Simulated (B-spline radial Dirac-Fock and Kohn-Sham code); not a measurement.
These are calculated numbers from a B-spline atomic structure program; the model is multi-electron Dirac-Fock with separately optimised hole states, Breit and Lamb-shift corrections added in first order. Free neutral atoms.

Question: Order these X-ray lines by photon energy, lowest first.
A. Pb Lγ4
B. Pt Lβ15
C. Bi Lβ7
D. Pm Lγ2
E. Pu Lα1
F. Md Lα1

Answer: D (7161.8 eV), B (11229.3 eV), C (13250.6 eV), E (14277.0 eV), A (15781.0 eV), F (16736.7 eV).
